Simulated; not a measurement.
`OC1BC1` and `OC1(O)BC1` differ in one atom or group.

PBE0-D4/def2-TZVP geometries, multiplicity 1. Each molecule was computed in one conformer, which needn't be the lowest.

```
                                                                                  property  `OC1BC1`
                                                   HOMO–LUMO gap (ωB97M-V/def2-TZVPP) / eV     10.20
ideal-gas entropy at 298 K and 1 bar (rigid rotor, harmonic PBE0-D4/def2-TZVP) / J/(mol·K)       285
                                                     LUMO energy (ωB97M-V/def2-TZVPP) / eV      0.48
                                            zero-point energy (PBE0-D4/def2-TZVP) / kJ/mol     178.7
                                                     HOMO energy (ωB97M-V/def2-TZVPP) / eV     -9.71
                                        size of the dipole moment (ωB97M-V/def2-TZVPP) / D      1.77
```

**Question.** What does the change do to each property? (Best estimate.)

**Answer.** The program gave:
```csv
property,`OC1(O)BC1`,shift
HOMO–LUMO gap (ωB97M-V/def2-TZVPP) / eV,9.71,-0.49
"ideal-gas entropy at 298 K and 1 bar (rigid rotor, harmonic PBE0-D4/def2-TZVP) / J/(mol·K)",306,21
LUMO energy (ωB97M-V/def2-TZVPP) / eV,0.41,-0.07
zero-point energy (PBE0-D4/def2-TZVP) / kJ/mol,192.1,13.4
HOMO energy (ωB97M-V/def2-TZVPP) / eV,-9.30,0.41
size of the dipole moment (ωB97M-V/def2-TZVPP) / D,0.26,-1.51
```

With PBE0 the HOMO rises by 0.40 eV and the LUMO falls by 0.08 eV, so the gap narrows by about 0.48 eV. PBE moves the HOMO by 0.32 eV and ωB97M-V by 0.41 eV. The zero-point energy changes by 13.4 kJ/mol with +3 modes. Dipoles are sizes alone; their direction can turn.

Positive LUMOs are unbound, so they and the gaps depend on the basis.

Wall times of runs on species here (9 to 10 atoms): PBE0-D4/def2-TZVPP single point (2 runs), 2.7 to 3.2 s each; B97M-V/def2-TZVPP single point (2 runs), 9 to 12 s each; wB97M-V/def2-TZVPP single point (2 runs), 10 to 15 s each; PBE0-D4/def2-TZVP relaxation (2 runs), 24 to 44 s each; PBE0-D4/def2-TZVP vibrational analysis (2 runs), 1.7 to 2.6 min each. They ran on 2 threads of Arm Neoverse V1 or Arm Neoverse V2. The hosts were shared with other jobs. The program was a development build.
